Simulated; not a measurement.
All-electron atom: Ca4+ in [Ne] 3s2 3p3.5 4p0.5 (fractional occupations, a model configuration). Calculated with a radial shooting solver on a logarithmic mesh with Libxc functionals: scalar-relativistic Kohn-Sham, exchange-only B88, spin-polarised, spherical densities, point nucleus; open shells are filled with parallel spins first.

Local quantities along the radius. ELF = 1/(1 + alpha^2) is the electron localisation function; alpha = (tau - tau_W)/tau_unif compares the Pauli kinetic energy density with that of the uniform gas (summed over spins). tau is taken from the large components.

r (bohr),ELF,alpha
0.004781,1.000,0.01389
0.006176,1.000,0.01484
0.008042,1.000,0.01632
0.01039,1.000,0.01847
0.01353,1.000,0.02189
0.01747,0.999,0.02717
0.02275,0.999,0.03637
0.02939,0.997,0.05253
0.03796,0.993,0.08430
0.04943,0.976,0.1569
0.06386,0.903,0.3285
0.08315,0.631,0.7647
0.1074,0.311,1.488
0.1387,0.271,1.641
0.1807,0.519,0.9626
0.2334,0.777,0.5364
0.3039,0.856,0.4094
0.3925,0.776,0.5369
0.5071,0.307,1.503
0.6603,0.136,2.518
0.8529,0.619,0.7852
1.111,0.877,0.3741
1.435,0.781,0.5300
1.868,0.187,2.088
2.413,0.046,4.573
3.117,0.155,2.336
4.059,0.115,2.776
5.243,0.015,8.235
6.827,0.000,57.76

On this mesh the ELF has minima near r = 0.12, 0.66, 2.4 bohr, which separate the shells, and maxima near 0.30 (0.86), 1.1 (0.88), 3.6 (0.17).

The run behind this took 0.12 s of wall time on one thread (processor not recorded).
